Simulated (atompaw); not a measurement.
**Scattering properties, PAW (atompaw) potential for rhenium (Re)**

```json
{"Element": "Re", "Generator": "atompaw 4.2.0.5", "Type": "PAW", "Functional": "PBEsol", "Relativity": "non-relativistic", "Frozen core": "[Kr] 4d10", "Valence charge": "29", "Reference configuration": "4f14 5s2 5p6 5d5 6s2 6p0", "Partial waves": "5s (bound): rc 1.40 bohr; 6s (bound): rc 2.35 bohr; 5p (bound): rc 1.45 bohr; 6p (bound, empty): rc 2.15 bohr; 5d (bound): rc 2.35 bohr; 5d channel at 2.25 Ry: rc 2.35 bohr; 4f (bound): rc 0.75 bohr; 4f channel at 1.05 Ry: rc 0.75 bohr", "Local potential": "vpsmatchnc scheme with l = 4 at 0 Ry, radius 2.05 bohr", "Core correction": "smooth core density matched at 2.15 bohr", "Augmentation charge": "sinc compensation charge, radius 1.95 bohr; PAW radius 2.35 bohr; waves and projectors: custom polynom vanderbiltortho"}
```

The phase is arctan(r·u′/u) with u = r·R(r), unwrapped; energies in Ry, scanned from -7 to 5 Ry. A pole is an energy at which the radial function vanishes at the test radius. The pseudo phase is shifted by a multiple of π to meet the all-electron one at the reference energy, and phase errors are pseudo minus all-electron; the curves can meet again beyond the range given. Levels narrower than the energy grid can be missing from the lists of poles. n/a: not evaluated, since a narrow level or a reset projector energy made the automatic matching unsafe.

Task: For each channel, where are the poles, and over which energies does the pseudopotential scatter like the atom?

Result:

```csv
channel,radius (bohr),reference energy (Ry),"poles, all-electron","poles, pseudo",unbroken range about the reference energy with phases within 0.05 rad,phase error 1 Ry above the reference energy (rad)
s,2.36,-0.36,"-5.02, 4.25","-5.02, 1.70",below 0.5,-0.058
p,2.36,-0.11,-3.04,"-3.04, 4.31",below 1.4,-0.009
d,2.36,-0.51,0.31,0.31,the whole range,-0.000
f,2.36,-3.83,4.38,4.39,n/a,n/a
```

Phases in the p channel:

```
E (Ry)  all-electron  pseudo
 -7.00         1.392   1.392
 -6.52         1.383   1.382
 -6.04         1.372   1.371
 -5.56         1.357   1.357
 -5.08         1.338   1.338
 -4.60         1.308   1.308
 -4.12         1.249   1.248
 -3.64         0.993   0.991
 -3.16        -1.467  -1.468
 -2.68        -1.696  -1.696
 -2.20        -1.763  -1.763
 -1.72        -1.810  -1.810
 -1.24        -1.857  -1.857
 -0.76        -1.914  -1.915
 -0.28        -1.994  -1.994
  0.20        -2.121  -2.122
  0.68        -2.356  -2.360
  1.16        -2.846  -2.870
  1.64        -3.595  -3.653
  2.12        -4.098  -4.155
  2.60        -4.340  -4.392
  3.08        -4.469  -4.522
  3.56        -4.548  -4.608
  4.04        -4.602  -4.676
  4.52        -4.642  -4.742
  5.00        -4.674  -4.825
```

Time and hardware: the atompaw run behind this needed 1.8 s (wall time) on one thread (processor not recorded).
